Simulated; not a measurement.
Species: Ga2+. Configuration: [Ar] 3d10 4s1. Method: scalar-relativistic Kohn-Sham, PBE, spin-polarised, spherical densities, finite nucleus; open shells are filled with parallel spins first; Fermi nuclear charge, rms radius 3.9973 fm; computed with a radial shooting solver on a logarithmic mesh with Libxc functionals.

Normalised radial functions P(r) = r R(r), r in bohr:

| r | 3s up | 4s up |
|---|---|---|
| 0.002132 | 0.0888 | 0.0269 |
| 0.002798 | 0.1133 | 0.0343 |
| 0.003673 | 0.1436 | 0.0435 |
| 0.004783 | 0.1791 | 0.0542 |
| 0.006278 | 0.2221 | 0.0672 |
| 0.00824 | 0.2711 | 0.0820 |
| 0.01082 | 0.3234 | 0.0978 |
| 0.0142 | 0.3739 | 0.1131 |
| 0.01863 | 0.4134 | 0.1250 |
| 0.02446 | 0.4275 | 0.1292 |
| 0.03211 | 0.3965 | 0.1196 |
| 0.04181 | 0.3022 | 0.0908 |
| 0.05487 | 0.1224 | 0.0360 |
| 0.07203 | -0.1387 | -0.0434 |
| 0.09454 | -0.4392 | -0.1341 |
| 0.1241 | -0.6820 | -0.2059 |
| 0.1629 | -0.7274 | -0.2148 |
| 0.2138 | -0.4552 | -0.1240 |
| 0.2806 | 0.1297 | 0.0613 |
| 0.3654 | 0.8070 | 0.2606 |
| 0.4796 | 1.2984 | 0.3629 |
| 0.6296 | 1.3486 | 0.2607 |
| 0.8264 | 1.0111 | -0.0382 |
| 1.085 | 0.5552 | -0.4126 |
| 1.424 | 0.2172 | -0.6995 |
| 1.869 | 0.0568 | -0.7775 |
| 2.453 | 0.0089 | -0.6297 |
| 3.194 | 0.0008 | -0.3769 |
| 4.192 | 0.0000 | -0.1538 |
| 5.503 | 0.0000 | -0.0387 |
| 7.223 | 0.0000 | -0.0053 |

3s up: eigenvalue -168.46 eV, 2 radial nodes at r = 0.0629, 0.266 bohr, <r> = 0.652 bohr, 90 % of the charge inside 0.977 bohr. 4s up: eigenvalue -26.694 eV, 3 radial nodes at r = 0.0626, 0.259, 0.803 bohr, <r> = 2.07 bohr, 90 % of the charge inside 3.06 bohr.

Run time: the calculation behind this took 0.22 s (wall time) on one thread (processor not recorded).
